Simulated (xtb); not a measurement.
xtb input:

```bash
xtb mol.xyz --gfn 2 --sp --chrg 1 --uhf 0
```
mol.xyz:
```
4

Cl    -1.43370246    -0.17800052     0.01936132
C     -0.00925733     0.60505668    -0.02645622
Cl     1.43849366    -0.13515052    -0.00566873
H     -0.02590629     1.69322759    -0.07403672
```

Q: Predict the final energy.

A: -11.20514 Eh (GFN2-xTB).
